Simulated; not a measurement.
`[SeH]C1BO1`. Total charge 0; spin multiplicity 1.

```xyz
7

Se    0.871   -1.688   -0.347
C     0.106   -0.210    0.593
B    -0.524    0.999   -0.048
O     0.726    1.146    0.373
H     0.164   -1.449   -1.613
H     0.007   -0.434    1.650
H    -1.349    1.637   -0.608
```

Q: List the harmonic frequencies (cm⁻¹, unscaled) at PBE0-D4/def2-TZVP. (Best estimate.)

A: the program gave: 200, 264, 312, 583, 677, 771, 853, 886, 986, 1171, 1251, 1450, 2431, 2752, 3175.

Q: Is this a minimum?

A: Yes, all 15 modes are real.

Q: Give the ideal-gas thermochemistry at 298.15 K and 1 bar (rigid rotor, harmonic oscillator; point group C1, symmetry number 1).

A: Zero-point energy 106.2 kJ/mol; H(298) − E = 121.4 kJ/mol; entropy 302.6 J/(mol·K), of which translation 168.6, rotation 106.0, vibration 27.9; G(298) − E = 31.2 kJ/mol.

Q: Rotational constants (cm⁻¹)?

A: 0.6827, 0.08465, 0.08221.

Wall times of runs on this molecule (7 atoms): PBE0-D4/def2-TZVP relaxation, 33 s; PBE0-D4/def2-TZVP vibrational analysis, 1.8 min. They ran on 2 threads of Arm Neoverse V1. The hosts were shared, so the times are rough. The program was a development build.
